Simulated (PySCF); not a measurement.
**How methods differ on the ionisation energy of Db⁷⁶⁺**

Db⁷⁶⁺ [Ar] 3d10 4s1 (2S) → Db⁷⁷⁺ [Ar] 3d10 (1S), as a difference of total energies. Computed with PySCF 2.14 in an uncontracted even-tempered set (17 s from 15 bohr⁻², ratio 2.5; 14 p from 19 bohr⁻², ratio 2.5; 7 d from 34 bohr⁻², ratio 2.5; 4 f from 83 bohr⁻², ratio 2.7; 4 g from 120 bohr⁻², ratio 2.7), with the spin-free X2C one-electron Hamiltonian (Gaussian nucleus). Correlated levels: outer shells: [Ne] frozen; virtual orbitals above 40 to 60 times the deepest correlated orbital energy dropped. The calculations carry no spin-orbit coupling.

```csv
method,ionisation energy (eV)
UHF,6750.0
LDA,6762.0
PBE,6765.2
PBE0,6761.6
r2SCAN,6755.0
r2SCANh,6754.6
B2PLYP,6758.1
MP2 (outer shells),6751.8
SCS-MP2 (outer shells),6751.4
```

Breit and QED terms and the two-electron picture change are absent.

For comparison: 6760 ± 110 eV (theoretical estimate listed by NIST; NIST Atomic Spectra Database, ionization energies).
